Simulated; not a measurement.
Minus the highest occupied eigenvalue as an estimate of the ionisation energy, Ta60+ to Ta72+. The LB94 potential has the -1/r tail that LDA and GGA lack but no energy functional. All-electron calculation, Dirac Kohn-Sham, LB94 model potential, spin-unpolarised, spherical densities, finite nucleus; open shells fill j = l - 1/2 first; Fermi nuclear charge, rms radius 5.3507 fm. Program: a radial shooting solver on a logarithmic mesh with Libxc functionals.

| species | configuration | HOMO | -e(HOMO) (eV) | <r> (bohr) | IE, NIST (eV) | kind |
|---|---|---|---|---|---|---|
| Ta60+ | [Ne] 3s2 3p1 | 3p1/2 | 6513.5 | 0.175 | 6502 | theory |
| Ta61+ | [Ne] 3s2 | 3s1/2 | 6797.0 | 0.186 | 6769 | theory |
| Ta62+ | [Ne] 3s1 | 3s1/2 | 6924.1 | 0.185 | 6900 | theory |
| Ta63+ | [Ne] | 2p3/2 | 15108.1 | 0.0712 | 15137 | theory |
| Ta64+ | [He] 2s2 2p5 | 2p3/2 | 15440.1 | 0.0708 | 15461 | theory |
| Ta65+ | [He] 2s2 2p4 | 2p3/2 | 15774.4 | 0.0703 | 15820 | theory |
| Ta66+ | [He] 2s2 2p3 | 2p3/2 | 16110.7 | 0.0699 | 16150 | theory |
| Ta67+ | [He] 2s2 2p2 | 2p1/2 | 17848.4 | 0.0622 | 17840 | theory |
| Ta68+ | [He] 2s2 2p1 | 2p1/2 | 18226.1 | 0.0617 | 18250 | theory |
| Ta69+ | [He] 2s2 | 2s1/2 | 18786.3 | 0.0749 | 18760 | theory |
| Ta70+ | [He] 2s1 | 2s1/2 | 19093.2 | 0.0746 | 19088.5 | theory |
| Ta71+ | [He] | 1s1/2 | 76955 | 0.0186 | 76852.0 | theory |
| Ta72+ | 1s1 | 1s1/2 | 78178 | 0.0185 | 78394.6 | theory |

Reference values: NIST Atomic Spectra Database (exp. = measured, semi-emp. = semi-empirical, theory = theoretical value adopted there). Spin polarisation and multiplet splitting are left out.

Beside tabulated values, note that spin-unpolarised runs miss the spin-polarisation part of the exchange energy of open shells.

Time and hardware: 13 timed runs behind this took 0.01 to 0.04 s of wall time each (median 0.02 s), on one thread (processor not recorded).
